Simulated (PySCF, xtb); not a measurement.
Ga2(mu-H)2(H)4 (Ga2H6), SMILES [GaH3].[GaH3] (of the two monomers; the molecule is their bridged dimer), neutral, multiplicity 1.

GFN2-xTB run with xtb at its own geometry gives an orbital gap of 5.59 eV and a dipole moment of 0.11 D.

The structure is a stationary point at B3LYP-D3(BJ)/def2-TZVP. The isomer is the one that the SMILES or the coordinates give; other isomers of the formula were not compared.

Question: What does ωB97X/def2-TZVPD in PySCF give? (An estimate is asked for; the answer gives what the named calculation found.)

Answer: gap 11.74 eV (levels -11.11 and 0.63 eV), dipole 0.00 D.
